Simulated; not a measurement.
Reactions of `CNB(N)O`.

Program: an electronic-structure code. Geometries: PBE0-D4/def2-TZVP. ΔE: electronic, gas phase. CCSD(T)/CBS adds triple-zeta CCSD(T) − MP2 to the extrapolated MP2 energy (def2 sets, frozen cores). This one scheme is used for every species. def2 core potentials past Kr. For As, Se, Te outer-core shells are correlated without core-valence functions, which leaves a few kJ/mol of doubt a bond. Scalar relativity is left out up to krypton. Each species was taken in one conformer, which may not be the lowest.

Problem. Order these by ΔE at CCSD(T)/CBS, lowest first. (Best estimate.)
A. `CNB(N)O` → `COB(N)N`
B. `CNB(N)O` → `NBO` + `C=N`
C. `CNB(N)O` + `N[AsH]O` → `CN[AsH]O` + `NB(N)O`
D. `CNB(N)O` + H₂Se → `NB(O)[SeH]` + CH₃NH₂
E. `CNB(N)O` + `FB(F)F` → `NB(O)F` + `CNB(F)F`
F. `CNB(N)O` + H₂Te → `NB(O)[TeH]` + CH₃NH₂
G. `CNB(N)O` + H₂ → `CNBN` + H₂O

Solution. E (-34.1 kJ/mol), C (-5.2 kJ/mol), A (+16.0 kJ/mol), D (+34.9 kJ/mol), F (+43.4 kJ/mol), G (+73.9 kJ/mol), B (+197.7 kJ/mol).

Largest T1 diagnostic: 0.012, for `N[AsH]O`.

Wall-clock times of runs on species here: PBE0-D4/def2-TZVP vibrational analysis (16 runs), 0.15 s to 2.9 min each. They ran on 2 to 4 threads of various AMD EPYC, Arm Neoverse and Intel Xeon processors (where recorded). Some shared hosts; development build.
